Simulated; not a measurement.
The gradient vanishes at this geometry of F4HW (charge +1), reached from a start meant as [WHF4]+. On the way the W–H bond broke and the hydrogen moved onto a fluorine, so this is a planar HF complex of WF3+.

```xyz
6

W     -0.6222     0.3216     0.0000
H      2.0257    -0.9268     0.0000
F      0.8407     1.3826     0.0000
F     -2.0032     1.4364     0.0000
F     -1.3374    -1.3254     0.0000
F      1.0965    -1.0975     0.0000
```
Charge +1, spin multiplicity 1.

Problem. Is this stationary point a minimum or a saddle point for B3LYP (VWN5)/def2-TZVP with def2 ECPs, restricted? Give the evidence from the Hessian.

Solution. First-order saddle, 53i cm⁻¹. Harmonic wavenumbers (cm⁻¹): 53i, 134, 185, 204, 267, 306, 342, 559, 767, 786, 812, 3782. The lowest imaginary mode moves mainly H2, F6, F3, F4, F5. Stepping along it and relaxing lowers the energy by 0.35 kcal/mol: the bonds are kept, in a shape that is four-coordinate with largest angles of 163° and 145° (that point against this one: sorted bond angles differing by up to 16°), and the point group is then C1 (minimum). Another start of this set ends 23.4 kcal/mol lower than that C1 minimum (the hydride isomer, with its W–H bond intact: five-coordinate with largest angles of 159° and 129°, trans F/F; C2v). Spin–orbit coupling is left out, which matters for heavy atoms. The multiplicity was held at 1; other spin states were not compared, and one may lie lower.
